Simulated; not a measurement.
Task: Spin polarisation of the 5f10 shell in Cf. Start: [Rn] 5f(up 5, down 5) 7s2; electrons of 5f are moved from spin down to spin up, other shells keep equal spins. Method: scalar-relativistic Kohn-Sham, PBEsol, spin-polarised, spherical densities, finite nucleus; Fermi nuclear charge, rms radius of each element as measured or else 0.836 A^(1/3) + 0.57 fm; computed with a radial shooting solver on a logarithmic mesh with Libxc functionals. Estimate the energy gained and the exchange splitting at a moment of 4 Bohr magnetons.

Result: At moment 4 the spin-polarisation energy is -2.171 eV and the 5f exchange splitting 2.171 eV, that is 0.543 eV per Bohr magneton; E = -I m^2/4 would give I = 0.543 eV.

Run times: of two timed runs behind this, the shorter took 0.37 s of wall time and the longer 0.38 s, on one thread (processor not recorded).
